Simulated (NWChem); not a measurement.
|  | SMILES | formula | geometry optimised at |
|---|---|---|---|
| A | Cn1cccc1B(O)O | C5H8BNO2 | PBE0/def2-SVP |
| B | Nc1ccco1 | C4H5NO | PBE0/def2-SVP |
| C | [Li][CH3] | CH3Li | PBE0-D3(BJ)/def2-TZVP |
| D | F/C=C(\F)Cl | C2HClF2 | PBE0/def2-SVP |

Problem. Rank by dipole moment, lowest first, as NWChem gives it at OLYP/def2-SVP. Flexible species stand in one conformer each, which need not be the lowest.

Solution. D (1.19 D), B (1.82 D), A (3.11 D), C (5.06 D)
